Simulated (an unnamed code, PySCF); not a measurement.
H4GeOSi, singlet, geometry from GFN2-xTB, with bond 3-2 at 1.4 times its length. Base run: CASSCF(6,4)/6-31G (PySCF).

Input for PySCF:
```python
from pyscf import gto, scf, mcscf
import numpy

mol = gto.Mole()
mol.atom = '''
    Ge    0.10517710   -0.42870975    0.63876392
    O     1.05401629   -1.30243574   -0.57312911
    H     1.23784732   -1.00110484   -1.86363837
    Si   -0.72812118    1.40637456   -0.78052652
    H    -1.43039825    2.47875116   -0.06239091
    H    -1.68173669    0.96166756   -1.81538089
    H     0.32270971    2.09573477   -1.55534777
'''
mol.basis = '6-31g'
mol.verbose = 4
mol.build()

mf = scf.RHF(mol)
mf.kernel()
mc = mcscf.CASSCF(mf, 4, 6)
mc.fix_spin_(ss=0.0)
mc.kernel()
occ = numpy.linalg.eigvalsh(mc.fcisolver.make_rdm1(mc.ci, mc.ncas, mc.nelecas))[::-1]
ss = mc.fcisolver.spin_square(mc.ci, mc.ncas, mc.nelecas)[0]
print('natural occupations', occ.round(4), ' <S^2>', round(ss, 4))
```

Programs used: unnamed code, PySCF; a row that names a program was run with it.

Variants of this job, named by their change:

```
change                                                ΔE vs base (mEh)                      natural occupations  <S^2> of the state        outcome
----------------------------------------------------  ----------------  ---------------------------------------  ------------------  -------------
base                                                             0.000                      2.00 2.00 1.97 0.04                0.00      converged
active space = 6 electrons, 8 orbitals                         -34.008  1.98 1.97 1.94 0.04 0.03 0.02 0.01 0.01                0.00      converged
orbitals = fixed (CASCI); correction = SC-NEVPT2                -420.7                      2.00 2.00 1.99 0.01                0.00      converged
fix_spin_ = off                                                  0.000                      2.00 2.00 1.97 0.04                0.00      converged
start = MP2 natural orbitals                                       [?]                                      [?]                0.00      converged
code = unnamed                                                      [?]                                        -                   -      converged
orbitals = fixed (CASCI)                                        10.748                      2.00 2.00 1.99 0.01                0.00      converged
active space = 4 electrons, 5 orbitals                         -44.357                 1.95 1.92 0.08 0.04 0.01                0.00      converged
active space = 4 electrons, 6 orbitals                               -                                        -                   -  not converged
code = unnamed; correction = SC-NEVPT2, all electrons            -456.1                                        -                   -      converged
active space = 8 electrons, 7 orbitals                             [?]                                      [?]                0.00      converged
```

Question: Fill in the missing entries.

Answer: 
- start = MP2 natural orbitals, ΔE vs base (mEh): -27.598
- start = MP2 natural orbitals, natural occupations: 2.00 2.00 1.92 0.08
- code = unnamed, ΔE vs base (mEh): -29.761
- active space = 8 electrons, 7 orbitals, ΔE vs base (mEh): -102.7
- active space = 8 electrons, 7 orbitals, natural occupations: 2.00 1.97 1.97 1.94 0.06 0.03 0.03

Active orbitals are taken around the Fermi level unless the row says otherwise; CASSCF can end in different local minima, and two programs can end on different orbitals. State-averaged rows give the lowest state.

The unnamed code warned in this series: other orbitals give a lower active-space energy.
